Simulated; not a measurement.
All-electron atom: Md36+ in [Kr] 4d10 4f14 5s2 5p3 (the NIST ground configuration).

Method: scalar-relativistic Kohn-Sham, SCAN, spin-polarised, spherical densities, finite nucleus; open shells are filled with parallel spins first (spin-orbit coupling, left out, can overturn this in heavy ions); meta-GGA in the generalised Kohn-Sham scheme; Fermi nuclear charge, rms radius 5.89 fm (estimated from 0.836 A^(1/3) + 0.57 fm); computed with a radial shooting solver on a logarithmic mesh with Libxc functionals.

Energy parts (eV):
total: -952234.52
kinetic: 1173742.71
electron-nucleus: -2379661.23
Hartree: 267670.13
exchange-correlation: -13986.13

Orbitals (lengths in bohr, moments of r in powers of bohr; r(max) is where P^2 peaks):
| orbital | occ. | eigenvalue (eV) | <1/r> | r(max) |
|---|---|---|---|---|
| 1s up | 1 | -147556.8 | 146.8 | 0.006773 |
| 1s down | 1 | -147555.5 | 146.8 | 0.006773 |
| 2s up | 1 | -29628.91 | 34.70 | 0.04151 |
| 2s down | 1 | -29627.98 | 34.70 | 0.04151 |
| 2p up | 3 | -23936.01 | 27.28 | 0.03658 |
| 2p down | 3 | -23934.70 | 27.28 | 0.03658 |
| 3s up | 1 | -8569.765 | 12.67 | 0.1182 |
| 3s down | 1 | -8568.591 | 12.67 | 0.1182 |
| 3p up | 3 | -7015.664 | 10.63 | 0.1234 |
| 3p down | 3 | -7014.430 | 10.63 | 0.1234 |
| 3d up | 5 | -5859.137 | 9.731 | 0.1015 |
| 3d down | 5 | -5857.795 | 9.731 | 0.1015 |
| 4s up | 1 | -3116.940 | 5.596 | 0.2614 |
| 4s down | 1 | -3115.578 | 5.589 | 0.2616 |
| 4p up | 3 | -2603.798 | 4.812 | 0.2832 |
| 4p down | 3 | -2602.867 | 4.809 | 0.2834 |
| 4d up | 5 | -2156.871 | 4.357 | 0.2847 |
| 4d down | 5 | -2155.349 | 4.358 | 0.2848 |
| 4f up | 7 | -1714.809 | 4.036 | 0.2415 |
| 4f down | 7 | -1712.694 | 4.041 | 0.2415 |
| 5s up | 1 | -1494.368 | 2.787 | 0.5139 |
| 5s down | 1 | -1482.066 | 2.807 | 0.5119 |
| 5p up | 3 | -1304.880 | 2.472 | 0.5638 |

The highest occupied level is 5p up at -1304.9 eV. For comparison, the ionisation energy in NIST's Atomic Spectra Database is 1290 eV (theoretical). In exact Kohn-Sham theory the highest level is minus the ionisation energy, but local and semilocal functionals leave it too shallow, through self-interaction and a potential that decays too fast; potentials with the right tail come closer. The spin density at the nucleus is -140.0 e/bohr^3 (1s -50.6, 2s 26.8, 3s 90.5, 4s 184.3, 5s -391.1). The electron density at the nucleus is 1.496e+07 e/bohr^3 (large components only). Summed over all electrons, <r^2> = 5.205 bohr^2, which gives a Langevin (diamagnetic) susceptibility term of -4.12 x 10^-6 cm^3/mol.

Empty levels of this run are not shown, since the potential may be unsettled where no density lies.

The calculation behind this took 0.26 s (wall time) on one thread (processor not recorded).
